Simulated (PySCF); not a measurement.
Mg(NH2)(SiH3) (H5MgNSi), SMILES [Mg]([NH2])[SiH3]. Atoms are numbered in the order given.

```xyz
8

Mg    -0.0721     0.5693    -0.4106
N     -0.2686     2.0902    -1.5180
H     -0.5251     3.0212    -1.2220
H     -0.1368     2.1266    -2.5188
Si     0.1900    -1.4823     1.0752
H      0.3067    -2.7501     0.2965
H     -0.9621    -1.6820     2.0023
H      1.4033    -1.4265     1.9420
```

The structure is a stationary point at ωB97X-D3(BJ)/def2-TZVP. Other conformers were not sampled.

Calculation: M06-2X/def2-TZVPD in PySCF.

ESP charges are fitted to the potential on shells at 1.4 to 2.0 van der Waals radii. Atomic charges (e):

| atom | ESP fit | IAO | meta-Löwdin |
|---|---|---|---|
| Mg1 | 1.11 | 1.36 | 1.23 |
| N2 | -1.60 | -1.31 | ___ |
| H3 | 0.46 | 0.25 | ___ |
| H4 | 0.46 | 0.25 | ___ |
| Si5 | -0.69 | -0.22 | ___ |
| H6 | 0.08 | -0.11 | -0.08 |
| H7 | 0.08 | -0.11 | -0.08 |
| H8 | 0.08 | -0.11 | -0.08 |

What belongs in the gaps? (The exact figures need the calculation; the answer reports its results.)


- N2, meta-Löwdin: -1.13
- H3, meta-Löwdin: 0.19
- H4, meta-Löwdin: 0.19
- Si5, meta-Löwdin: -0.26
